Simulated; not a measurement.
## Ligand exchange: SnH3F + C2H3F3O → SnH4 + C2H2F4O

Species: SnH3F `[F][SnH3]`, singlet; C2H3F3O `FCOC(F)F`, singlet; SnH4 `[SnH4]`, singlet; C2H2F4O `FCOC(F)(F)F`, singlet. The partners trade F for H: Sn–F and C–H bonds give way to Sn–H and C–F.

Shapes, held fixed at every level: PBE0-D4/def2-TZVP. Flexible molecules stand in one conformer, not always the lowest. Programs: an electronic-structure code. Electronic energies: no zero-point or thermal term.

Problem. Estimate ΔE of this reaction.

Solution. The highest level, CCSD(T)/def2-TZVPP, gives ΔE = +77.0 kJ/mol; the levels span +74.4 to +89.5. The column of differences is taken from that level and isn't an error. No measured value is set beside it here. For atoms past krypton def2 sets carry core potentials with scalar relativity. Outer-core shells of Sn are correlated, in sets that cover them unevenly.

| level | kind | ΔE (kJ/mol) | less CCSD(T)/def2-TZVPP |
| --- | --- | --- | --- |
| HF/def2-TZVPP | Hartree–Fock | +78.7 | +1.7 |
| B3LYP-D4/def2-TZVPP | global hybrid | +88.3 | +11.3 |
| PBE0-D4/def2-TZVPP | global hybrid | +74.4 | -2.6 |
| wB97M-V/def2-TZVPP | range-separated hybrid | +76.8 | -0.2 |
| wB97X-V/def2-TZVPP | range-separated hybrid | +79.8 | +2.8 |
| B2PLYP/def2-TZVPP | double hybrid | +89.5 | +12.5 |
| CCSD/def2-TZVPP | coupled cluster or CI | +77.3 | +0.3 |
| CCSD(T)/def2-TZVPP | coupled cluster or CI | +77.0 | 0.0 |

Time and hardware: 27 timed runs behind this (inputs of 5 to 9 atoms) needed 0.6 s to 5 min of wall time each (median 4.1 s), on 2 to 4 threads of various AMD EPYC and Arm Neoverse processors (where recorded). Among them: PBE0-D4/def2-TZVPP single point (4 runs), 0.6 to 2.6 s each; CCSD(T)/def2-TZVPP single point (4 runs), 4.3 s to 5 min each. Each time covers all that its run computed. Some hosts were shared, and the program was a development build.
